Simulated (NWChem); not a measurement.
|  | SMILES | formula | geometry optimised at |
|---|---|---|---|
| A | [HfH3][NH2] | HfNH5 | PBE0/def2-SVP |
| B | FB(F)N | BNH2F2 | PBE0/def2-SVP |
| C | [OH][Ga]([OH])[Br] | GaH2O2Br | PBE0/def2-SVP |
| D | [OH][Sb]([OH])[Br] | SbH2O2Br | PBE0/def2-SVP |

**Question.** Rank by vertical ionisation energy (ΔSCF), lowest first, as NWChem gives it at B3LYP/def2-SVP; def2 core potentials past Kr. Flexible species stand in one conformer each, which need not be the lowest.

**Answer.** D (9.64 eV), A (10.05 eV), C (10.89 eV), B (11.30 eV)
